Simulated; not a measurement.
Values are calculated unless marked as measured or tabulated.
Mg3+, configuration [He] 2s2 2p5 (the NIST ground configuration). Level of theory: Dirac Kohn-Sham, PBEsol, spin-unpolarised, spherical densities, finite nucleus; open shells fill j = l - 1/2 first; Fermi nuclear charge, rms radius 3.057 fm (a radial shooting solver on a logarithmic mesh with Libxc functionals).

Unscreened Slater integrals over Kohn-Sham orbitals (eV). Large and small components are both included.

| integral | value |
|---|---|
| F0(2p3/2,2p3/2) | 38.972 |
| F2(2p3/2,2p3/2) | 17.860 |
| F0(2p3/2,2p1/2) | 39.030 |
| G2(2p3/2,2p1/2) | 17.868 |
| F0(2p3/2,2s1/2) | 37.592 |
| G1(2p3/2,2s1/2) | 22.548 |
| F0(2p3/2,1s1/2) | 55.056 |
| G1(2p3/2,1s1/2) | 7.1773 |
| F0(2p1/2,2p1/2) | 39.088 |
| F0(2p1/2,2s1/2) | 37.641 |
| G1(2p1/2,2s1/2) | 22.551 |
| F0(2p1/2,1s1/2) | 55.242 |
| G1(2p1/2,1s1/2) | 7.2174 |
| F0(2s1/2,2s1/2) | 36.722 |
| F0(2s1/2,1s1/2) | 51.973 |
| G0(2s1/2,1s1/2) | 4.1374 |
| F0(1s1/2,1s1/2) | 195.97 |

Timing: the run behind this took 0.05 s of wall time on one thread (processor not recorded).
